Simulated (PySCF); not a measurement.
SnH2Me(nBu), C₅H₁₄Sn.
Cartesian coordinates in Å at the PBE0-D3(BJ)/def2-SVP level; atoms count from 1:
```xyz
20
C5H14Sn angstrom
Sn     0.7558    1.9630    0.7351
H      0.7801    2.0029    2.4576
H      2.3845    1.9343    0.1738
C     -0.2394    3.7206   -0.0149
H      0.2524    4.6271    0.3644
H     -1.2898    3.7264    0.3090
H     -0.2069    3.7345   -1.1136
C     -0.2587    0.1663    0.0876
C      0.3794   -1.1173    0.6091
C     -0.3507   -2.3966    0.1986
C     -0.3363   -2.6746   -1.2970
H     -1.3072    0.2438    0.4233
H     -0.2791    0.1871   -1.0140
H      1.4275   -1.1799    0.2629
H      0.4335   -1.0819    1.7109
H      0.1043   -3.2490    0.7314
H     -1.3952   -2.3427    0.5549
H     -0.8101   -3.6402   -1.5303
H     -0.8766   -1.9009   -1.8643
H      0.6949   -2.7086   -1.6851
```

The calculation used PySCF, TDDFT wB97X-D/def2-SVPD, vertical, gas phase, core orbitals frozen in the response, def2 core potentials past Kr. Spin–orbit coupling is left out.

Frontier orbitals with the atoms that hold most of them (Löwdin shares over 4%, at most four atoms; ? is withheld):

```csv
orbital,ε (eV),atoms
HOMO-3,-11.04,"C10 24%, C9 13%, C11 13%, H17 11%"
HOMO-2,-10.38,"Sn1 38%, H3 25%, H2 24%, C8 4%"
HOMO-1,-10.06,?
HOMO,-9.35,"C8 32%, Sn1 20%, C4 10%, C9 9%"
LUMO,1.80,?
LUMO+1,2.13,"Sn1 26%, C4 10%, H2 8%, H3 8%"
LUMO+2,2.31,"Sn1 25%, C4 14%, H3 10%, H2 10%"
```

Question: Which atoms hold the LUMO, and with what shares?

Answer: Sn1 (bonded to 2 C and 2 H) 56%; C4 (bonded to Sn and 3 H) 8%; H3 (bonded to Sn) 6%; H2 (bonded to Sn) 6%. By element: tin 56%, hydrogen 12% or more, carbon 8% or more.

Question: Which atoms hold the HOMO-1, and with what shares?

Answer: C4 (bonded to Sn and 3 H) 33%; Sn1 (bonded to 2 C and 2 H) 27%; H2 (bonded to Sn) 10%; H3 (bonded to Sn) 10%. By element: carbon 33% or more, tin 27%, hydrogen 20% or more.

Question: The HOMO–LUMO gap is 11.14 eV. Where does the response calculation put the lowest singlet, and from which orbitals?

Answer: S1 is at 7.22 eV (f = 0.036), 3.92 eV below the gap, made of HOMO→LUMO (77%), HOMO→LUMO+2 (10%). 

Question: Give energy, strength and leading configuration of S1, S2 and S3, and follow the Löwdin shares of the leading atoms from the occupied to the empty orbital.

Answer: 
- S1 (7.22 eV, f 0.036), HOMO→LUMO (77%): C8 32% → at most 6%, Sn1 20% → 56%, C4 10% → 8%
- S2 (7.51 eV, f 0.036), HOMO→LUMO+1 (86%): C8 32% → at most 8%, Sn1 20% → 26%, C4 10% → 10%
- S3 (7.79 eV, f 0.103), HOMO-1→LUMO (74%): C4 33% → 8%, Sn1 27% → 56%

One conformer stands for the species.

Time and hardware: the TDDFT wB97X-D/def2-SVPD run behind this (20 atoms in its input) took 3.2 min of wall time on one thread of AMD EPYC, with a peak memory of 1.2 GiB. The host was shared, so the time is rough.
